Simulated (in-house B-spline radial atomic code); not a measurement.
Successive ionisation energies of moscovium; each step leads to the configuration of the next row (after the last: [Xe] 4f14 5d10 5f1). Dirac energy differences include first-order Breit, QED and recoil terms. NIST's values go from ground level to ground level; the uncertainty of those that are theory runs from under 0.1 % in few-electron ions to several per cent in heavy many-electron ones. Computed with an all-electron radial atomic-structure program (B-spline basis): Dirac-Hartree-Fock, average of the configuration, finite nuclei.

For ions that NIST doesn't list, the configuration is carried over from the isoelectronic series.

```csv
ion,configuration,ionisation energy (eV),highest orbital,largest mean radius (bohr)
Mc28+,[Xe] 4f14 5d10 5f7 6s2,788.4,5f7/2,0.76553
Mc29+,[Xe] 4f14 5d10 5f6 6s2,826.7,5f7/2,0.75925
Mc30+,[Xe] 4f14 5d10 5f5 6s2,865.6,5f7/2,0.7531
Mc31+,[Xe] 4f14 5d10 5f4 6s2,905.0,6s1/2,0.74708
Mc32+,[Xe] 4f14 5d10 5f3 6s2,?,?,?
Mc33+,[Xe] 4f14 5d10 5f2 6s2,985.3,6s1/2,0.7354
Mc34+,[Xe] 4f14 5d10 5f1 6s2,?,?,?
Mc35+,[Xe] 4f14 5d10 5f1 6s1,1032.0,6s1/2,0.72539
```

Fill in the row of Mc32+.

ionisation energy (eV): 944.9; highest orbital: 6s1/2; largest mean radius (bohr): 0.74118.

Fill in the row of Mc34+.

ionisation energy (eV): 999.4; highest orbital: 6s1/2; largest mean radius (bohr): 0.72974.

Time and hardware: 9 timed runs behind this needed 1.1 to 2 s of wall time each (median 1.5 s), on one thread (processor not recorded).
